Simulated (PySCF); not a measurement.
Isomers of C9H10, from PySCF 2.14.0, PBE0-D3(BJ)/def2-SVP geometry optimisation, gas phase. One conformer each, no zero-point energy, no frequencies.

Task: Which is lowest in electronic energy at this level?
A. `[CH2:1]=[CH:2]/[CH:3]=[CH:4]/[C:5](=[CH2:6])[C:7]#[C:8][CH3:9]` with C1–C2–C3–C4 180°, C3–C4–C5–C6 180°: A = 2037, B = 874.0, C = 613.9 MHz, dipole 0.81 D
B. `[CH:1]#[C:2]/[CH:3]=[CH:4]\[C:5]([CH:6]=[CH2:7])=[CH:8]/[CH3:9]` with C3–C4–C5–C6 11°, C4–C5–C6–C7 -140°: A = 2556, B = 1087, C = 781.3 MHz, dipole 1.19 D
C. `[cH:1]1[cH:2][cH:3][c:4]([CH:5]2[CH2:6][CH2:7]2)[cH:8][cH:9]1` with C3–C4–C5–C6 -144°: A = 4245, B = 1107, C = 943.3 MHz, dipole 0.53 D

Result: C. That is `C1=CC=C(C2CC2)C=C1` (cyclopropylbenzene), 65.8 kcal/mol below the next.

| SMILES | mapped SMILES | E (Eh) | relative (kcal/mol) | relative (kJ/mol) | dipole (D) |
| --- | --- | --- | --- | --- | --- |
| c1ccc(C2CC2)cc1 | [cH:1]1[cH:2][cH:3][c:4]([CH:5]2[CH2:6][CH2:7]2)[cH:8][cH:9]1 | -348.30287 | 0.0 | 0.0 | 0.53 |
| C=C/C=C/C(=C)C#CC | [CH2:1]=[CH:2]/[CH:3]=[CH:4]/[C:5](=[CH2:6])[C:7]#[C:8][CH3:9] | -348.19799 | 65.8 | 275.3 | 0.81 |
| C#C/C=C\C(C=C)=C/C | [CH:1]#[C:2]/[CH:3]=[CH:4]\[C:5]([CH:6]=[CH2:7])=[CH:8]/[CH3:9] | -348.18229 | 75.7 | 316.6 | 1.19 |

As drawn, the lowest has an aromatic ring and a three-membered ring, which the highest lacks; the highest has a C≡C bond and a C=C bond outside aromatic rings, which the lowest lacks.

Timing: 3 timed runs behind this (PBE0-D3(BJ)/def2-SVP geometry optimisation; inputs of 19 atoms) took 50 s to 7 min of wall time each, on one thread of Arm Neoverse N1 or Intel Xeon Platinum 8488C (where recorded). Some hosts were shared with other jobs, which can slow a run.
